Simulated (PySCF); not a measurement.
**How the electrostatic solvation energy scales with the dielectric constant**

System: C2H7GaO (SMILES CC[O][GaH2]), singlet, geometry from GFN2-xTB (such geometries of metal compounds can be far from the true shape). Level: PBE/6-31G (PySCF). Sums are taken with unrounded values, so a last digit can differ.

IEF-PCM at a fixed geometry gives E(solvent) - E(gas) = -3.01 kcal/mol in acetonitrile (ε = 35.688). Other solvents: 2-propanol (ε = 19.264), dichloromethane (ε = 8.93), tetrahydrofuran (ε = 7.4257).

Problem. Estimate the other solvents by scaling with f(ε) = (ε - 1)/(2ε + 1) (Onsager, for a dipole).

Solution. f = 0.4793 for acetonitrile; each estimate is -3.01 × f(ε)/0.4793.
| solvent | f(ε) | estimate (kcal/mol) | IEF-PCM run (kcal/mol) |
|---|---|---|---|
| 2-propanol | 0.4621 | -2.90 | -2.88 |
| dichloromethane | 0.4205 | -2.64 | -2.58 |
| tetrahydrofuran | 0.4054 | -2.54 | -2.48 |
The scaling leaves out higher multipoles, the cavity's shape and the solute's polarisation. Cavity and dispersion terms are in neither column.
